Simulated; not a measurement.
Program: an electronic-structure code.

Input:

```yaml
crystal:
  lattice:
    - [7.14, 0.0, 0.0]
    - [0.0, 7.14, 0.0]
    - [0.0, 0.0, 7.14]
  atoms:
    - { symbol: C, position: [0.50047784, -0.00042476, -0.00070282] }
    - { symbol: C, position: [0.62580632, 0.12389249, 0.12461694] }
    - { symbol: C, position: [0.74939927, 0.2486803, -0.00168729] }
    - { symbol: C, position: [0.87595214, 0.37514599, 0.12527805] }
    - { symbol: C, position: [0.75131652, -0.00118995, 0.25015715] }
    - { symbol: C, position: [0.87547429, 0.12453808, 0.37427995] }
    - { symbol: C, position: [0.00112786, 0.00037732, -0.0015366] }
    - { symbol: C, position: [0.12515404, 0.12416561, 0.12320493] }
    - { symbol: C, position: [0.24998653, 0.25006678, -0.00173607] }
    - { symbol: C, position: [0.37589196, 0.37489989, 0.12322141] }
    - { symbol: C, position: [0.49968576, 0.4989192, -0.00150934] }
    - { symbol: C, position: [0.62778103, 0.62394975, 0.12656359] }
    - { symbol: C, position: [0.75130585, 0.74875784, -1.295e-05] }
    - { symbol: C, position: [0.87614338, 0.87228359, 0.12652105] }
    - { symbol: C, position: [0.25136665, 0.00054129, 0.24819648] }
    - { symbol: C, position: [0.37543546, 0.12462448, 0.37424742] }
    - { symbol: C, position: [0.4995234, 0.24869847, 0.24820308] }
    - { symbol: C, position: [0.6265598, 0.37521003, 0.37475893] }
    - { symbol: C, position: [0.74301764, 0.48969544, 0.24168639], spin: 0.13 }
    - { symbol: C, position: [0.49963109, 0.00040844, 0.49994544] }
    - { symbol: C, position: [0.62438997, 0.12419896, 0.62397106] }
    - { symbol: C, position: [0.74888523, 0.24861453, 0.49975866] }
    - { symbol: C, position: [0.8690273, 0.37417207, 0.62468797] }
    - { symbol: C, position: [0.74938322, 0.00059472, 0.75021303] }
    - { symbol: C, position: [0.87541526, 0.12462477, 0.8742619] }
    - { symbol: C, position: [4.775e-05, 0.50002325, -0.00100309] }
    - { symbol: C, position: [0.12498084, 0.62413254, 0.12519592] }
    - { symbol: C, position: [0.25139543, 0.75063881, -0.00173327] }
    - { symbol: C, position: [0.37615807, 0.87425494, 0.12459724] }
    - { symbol: C, position: [0.00095231, 0.24859083, 0.24768731] }
    - { symbol: C, position: [0.12589116, 0.37415196, 0.36785472] }
    - { symbol: C, position: [0.25145761, 0.49910555, 0.24768062] }
    - { symbol: C, position: [0.37549045, 0.62457097, 0.37428216] }
    - { symbol: C, position: [0.50120839, 0.74875092, 0.25015157] }
    - { symbol: C, position: [0.62768908, 0.87233507, 0.37501089] }
    - { symbol: C, position: [-2.917e-05, -0.00023618, 0.49881383] }
    - { symbol: C, position: [0.12467836, 0.1254182, 0.62348797] }
    - { symbol: C, position: [0.24991879, 0.25011833, 0.49804195] }
    - { symbol: C, position: [0.37460672, 0.37535219, 0.62350552] }
    - { symbol: C, position: [0.50023864, 0.5000679, 0.49885004] }
    - { symbol: C, position: [0.62637494, 0.62419265, 0.62382997] }
    - { symbol: C, position: [0.7426909, 0.75723223, 0.509448], spin: 0.14 }
    - { symbol: C, position: [0.87585107, 0.87359681, 0.62377594] }
    - { symbol: C, position: [0.24995751, 0.00058613, 0.74877538] }
    - { symbol: C, position: [0.37514013, 0.12490432, 0.87395312] }
    - { symbol: C, position: [0.49945513, 0.25008502, 0.74879096] }
    - { symbol: C, position: [0.62441566, 0.37490335, 0.87469581] }
    - { symbol: C, position: [0.74885212, 0.4991227, 0.75025102] }
    - { symbol: C, position: [0.87547259, 0.62457007, 0.8742781] }
    - { symbol: C, position: [0.01047856, 0.75704793, 0.24153894], spin: 0.14 }
    - { symbol: C, position: [0.12486308, 0.87349598, 0.37471154] }
    - { symbol: B, position: [0.00548984, 0.49450895, 0.50428862] }
    - { symbol: C, position: [0.1258475, 0.63100858, 0.62466124] }
    - { symbol: C, position: [0.25141645, 0.75116497, 0.49973879] }
    - { symbol: C, position: [0.3758336, 0.87564908, 0.6239634] }
    - { symbol: C, position: [-0.00077061, 0.25011322, 0.74871715] }
    - { symbol: C, position: [0.12470579, 0.37533467, 0.8733961] }
    - { symbol: C, position: [0.24992601, 0.50081338, 0.74872276] }
    - { symbol: C, position: [0.375431, 0.62463817, 0.87425919] }
    - { symbol: C, position: [0.49942707, 0.7506479, 0.75022542] }
    - { symbol: C, position: [0.62576679, 0.87427782, 0.87497309] }
    - { symbol: C, position: [0.00091583, 0.7511851, 0.7502321] }
    - { symbol: C, position: [0.12514072, 0.87563877, 0.87466632] }
magnetization:
  spin_polarized: true
basis:
  ecutwfc: 420.0
kpoints:
  mp_grid: { grid: [2, 2, 2] }
hamiltonian:
  xc: pbe
  dispersion: d3bj
  pseudopotentials: { kind: paw, paw: { folder: soft_1 } }
scf:
  occupations: { method: gaussian, width: 0.02 }
  lower_state_search: "off"
  max_iter: 94
neb:
  images: 5
  f_tol: 0.03
  initial_path: idpp
  max_iterations: 8
  optimiser: lbfgs
  final_atoms:
    - { symbol: C, position: [0.50047784, -0.00042476, -0.00070282] }
    - { symbol: C, position: [0.62580632, 0.12389249, 0.12461694] }
    - { symbol: C, position: [0.74939927, 0.2486803, -0.00168729] }
    - { symbol: C, position: [0.87595214, 0.37514599, 0.12527805] }
    - { symbol: C, position: [0.75131652, -0.00118995, 0.25015715] }
    - { symbol: C, position: [0.87547429, 0.12453808, 0.37427995] }
    - { symbol: C, position: [0.00112786, 0.00037732, -0.0015366] }
    - { symbol: C, position: [0.12515404, 0.12416561, 0.12320493] }
    - { symbol: C, position: [0.24998653, 0.25006678, -0.00173607] }
    - { symbol: C, position: [0.37589196, 0.37489989, 0.12322141] }
    - { symbol: C, position: [0.49968576, 0.4989192, -0.00150934] }
    - { symbol: C, position: [0.62778103, 0.62394975, 0.12656359] }
    - { symbol: C, position: [0.75130585, 0.74875784, -1.295e-05] }
    - { symbol: C, position: [0.87614338, 0.87228359, 0.12652105] }
    - { symbol: C, position: [0.25136665, 0.00054129, 0.24819648] }
    - { symbol: C, position: [0.37543546, 0.12462448, 0.37424742] }
    - { symbol: C, position: [0.4995234, 0.24869847, 0.24820308] }
    - { symbol: C, position: [0.6265598, 0.37521003, 0.37475893] }
    - { symbol: C, position: [0.74301764, 0.48969544, 0.24168639] }
    - { symbol: C, position: [0.49963109, 0.00040844, 0.49994544] }
    - { symbol: C, position: [0.62438997, 0.12419896, 0.62397106] }
    - { symbol: C, position: [0.74888523, 0.24861453, 0.49975866] }
    - { symbol: C, position: [0.8690273, 0.37417207, 0.62468797] }
    - { symbol: C, position: [0.74938322, 0.00059472, 0.75021303] }
    - { symbol: C, position: [0.87541526, 0.12462477, 0.8742619] }
    - { symbol: C, position: [4.775e-05, 0.50002325, -0.00100309] }
    - { symbol: C, position: [0.12498084, 0.62413254, 0.12519592] }
    - { symbol: C, position: [0.25139543, 0.75063881, -0.00173327] }
    - { symbol: C, position: [0.37615807, 0.87425494, 0.12459724] }
    - { symbol: C, position: [0.00095231, 0.24859083, 0.24768731] }
    - { symbol: C, position: [0.12589116, 0.37415196, 0.36785472] }
    - { symbol: C, position: [0.25145761, 0.49910555, 0.24768062] }
    - { symbol: C, position: [0.37549045, 0.62457097, 0.37428216] }
    - { symbol: C, position: [0.50120839, 0.74875092, 0.25015157] }
    - { symbol: C, position: [0.62768908, 0.87233507, 0.37501089] }
    - { symbol: C, position: [-2.917e-05, -0.00023618, 0.49881383] }
    - { symbol: C, position: [0.12467836, 0.1254182, 0.62348797] }
    - { symbol: C, position: [0.24991879, 0.25011833, 0.49804195] }
    - { symbol: C, position: [0.37460672, 0.37535219, 0.62350552] }
    - { symbol: C, position: [0.50023864, 0.5000679, 0.49885004] }
    - { symbol: C, position: [0.62637494, 0.62419265, 0.62382997] }
    - { symbol: C, position: [0.7426909, 0.75723223, 0.509448] }
    - { symbol: C, position: [0.87585107, 0.87359681, 0.62377594] }
    - { symbol: C, position: [0.24995751, 0.00058613, 0.74877538] }
    - { symbol: C, position: [0.37514013, 0.12490432, 0.87395312] }
    - { symbol: C, position: [0.49945513, 0.25008502, 0.74879096] }
    - { symbol: C, position: [0.62441566, 0.37490335, 0.87469581] }
    - { symbol: C, position: [0.74885212, 0.4991227, 0.75025102] }
    - { symbol: C, position: [0.87547259, 0.62457007, 0.8742781] }
    - { symbol: C, position: [0.01047856, 0.75704793, 0.24153894] }
    - { symbol: C, position: [0.12486308, 0.87349598, 0.37471154] }
    - { symbol: B, position: [0.00548984, 0.49450895, 0.50428862] }
    - { symbol: C, position: [0.1258475, 0.63100858, 0.62466124] }
    - { symbol: C, position: [0.25141645, 0.75116497, 0.49973879] }
    - { symbol: C, position: [0.3758336, 0.87564908, 0.6239634] }
    - { symbol: C, position: [-0.00077061, 0.25011322, 0.74871715] }
    - { symbol: C, position: [0.12470579, 0.37533467, 0.8733961] }
    - { symbol: C, position: [0.24992601, 0.50081338, 0.74872276] }
    - { symbol: C, position: [0.375431, 0.62463817, 0.87425919] }
    - { symbol: C, position: [0.49942707, 0.7506479, 0.75022542] }
    - { symbol: C, position: [0.62576679, 0.87427782, 0.87497309] }
    - { symbol: C, position: [0.00091583, 0.7511851, 0.7502321] }
    - { symbol: C, position: [0.12514072, 0.87563877, 0.87466632] }
  order_check: false
```

Command:

```bash
$ dft run input.yaml --threads 4 --pin off --max-ram 10240MiB --backend cpu --events-out ev --progress --plain --runs-dir out
```

Does this input run?

The input was rejected before any iteration.

```
Error: invalid value for `neb.final_atoms`: is identical to crystal.atoms — the two endpoints must differ for a path to exist
```

The PBE-D3(BJ) path search behind this (63 atoms in its input) lasted 0.03 s of wall time on 4 threads of Arm Neoverse V1. The host was shared, and the program was a development build.
